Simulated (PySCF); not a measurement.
A calculated (TPSSh, PySCF 2.14, aug-cc-pwCVTZ-DK3 with one added diffuse shell each of s, d, f type, the spin-free X2C one-electron Hamiltonian (Gaussian nucleus)) atom or ion has these occupied shells.

```tsv
shell	electrons	orbital energy (eV)	rms radius, mean of both spins (bohr)
1s α	1	-92954.9	0.0175
1s β	1	-92954.9	0.0175
2s α	1	-16798.9	0.0706
2s β	1	-16798.9	0.0706
2p α	3	-14415.6	0.0653
2p β	3	-14415.6	0.0653
3s α	1	-4094.9	0.180
3s β	1	-4094.8	0.180
3p α	3	-3410.5	0.183
3p β	3	-3410.5	0.183
3d α	5	-2695.3	0.168
3d β	5	-2695.2	0.168
4s α	1	-964.47	0.393
4s β	1	-964.41	0.393
4p α	3	-738.19	0.420
4p β	3	-738.12	0.420
4d α	5	-471.80	0.445
4d β	5	-471.74	0.445
4f α	7	-184.43	0.468
4f β	7	-184.35	0.468
5s α	1	-182.73	0.860
5s β	1	-182.52	0.860
5p α	3	-117.83	0.976
5p β	3	-117.64	0.976
5d α	5	-42.882	1.26
5d β	5	-42.473	1.26
6s α	1	-26.490	2.16
6s β	1	-23.952	2.16
6p α	3	-14.359	2.75
```

(1) Name the element and its charge.

## Answers

(1) Po⁺ (polonium, charge +1), in [Xe] 4f14 5d10 6s2 6p3, high-spin 4S determinant.
